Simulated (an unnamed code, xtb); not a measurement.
Two structures of C2H4Zn+

We compare X, a doublet given by its coordinates, with Y, a doublet given by its coordinates. Both are isolated ions in the gas phase, relaxed with r2SCAN-D4/def2-SVP.

X (Å):

```xyz
7

C    -1.9896    1.2808   -0.5309
C    -2.3421    0.0911    0.0506
Zn   -2.4537   -1.2261   -1.7029
H    -0.9386    1.5575   -0.6742
H    -2.7466    1.9905   -0.8844
H    -1.5782   -0.5204    0.5559
H    -3.3882   -0.0870    0.3455
```

Close contacts (Å): C1–C2 1.37, C2–Zn3 2.20, C1–H4 1.10, C1–H5 1.10, C2–H6 1.10, C2–H7 1.10.

Y (Å):

```xyz
7

C    -0.0495   -0.3973    0.6425
C    -1.0888   -0.4370   -0.3888
Zn    1.7408    0.3044    0.3276
H    -2.0592   -0.5293    0.1431
H    -0.0151   -1.1633    1.4337
H    -1.1371    0.4433   -1.0449
H    -1.0160   -1.3485   -1.0164
```

Close contacts (Å): C1–C2 1.46, C1–Zn3 1.95, C1–H5 1.10, C2–H4 1.11, C2–H6 1.10, C2–H7 1.11.

**Question.** Which of the two would you expect CCSD(T)/def2-SVP electronic energies to favour?

**Answer.** Structure X; the calculation gives E(Y) − E(X) = +33.6 kcal/mol.

Level by level:

```
                       level            geometry  E(Y) − E(X) (kcal/mol)  departure from the last row (kcal/mol)  job, with rough time for the two
                    GFN2-xTB            GFN2-xTB                     +23.1                                   −10.6                      optimisation
                   HF/STO-3G            GFN2-xTB                      −5.7                                   −39.3                single point, 11 s
r2SCAN-D4/def2-SVP//GFN2-xTB            GFN2-xTB                     +27.5                                    −6.1               single point, 9.3 s
          r2SCAN-D4/def2-SVP  r2SCAN-D4/def2-SVP                     +27.0                                    −6.6             optimisation, 2.5 min
                 HF/def2-SVP  r2SCAN-D4/def2-SVP                     +35.6                                    +2.0           part of the CCSD(T) run
                MP2/def2-SVP  r2SCAN-D4/def2-SVP                     +36.1                                    +2.5           part of the CCSD(T) run
            CCSD(T)/def2-SVP  r2SCAN-D4/def2-SVP                     +33.6                                                        single point, 63 s
```

HF/STO-3G puts the two in the other order. The largest departure from CCSD(T)/def2-SVP is that of HF/STO-3G, 39.3 kcal/mol. MP2 in a larger basis moves the difference by +0.1 kcal/mol, a step that isn't added because spin contamination makes open-shell MP2 unreliable in this search.

With harmonic frequencies from r2SCAN-D4/def2-SVP (ideal gas, rigid rotor, one conformer each, 298.15 K, 1 atm): the zero-point term adds −1.1 kcal/mol; ΔH is +32.6 and ΔG +32.7 kcal/mol.

Open shells are spin-unrestricted, with notable spin contamination under HF/STO-3G, HF/def2-SVP, MP2/def2-SVP, CCSD(T)/def2-SVP. The correlated steps freeze 7 core orbitals; the last core shell of Zn is correlated, in a basis made for valence electrons. Mirror images aren't counted in ΔG. Codes used: unnamed code, xtb 6.7.1; the last row on 1 thread of Arm Neoverse V1 on a shared host.
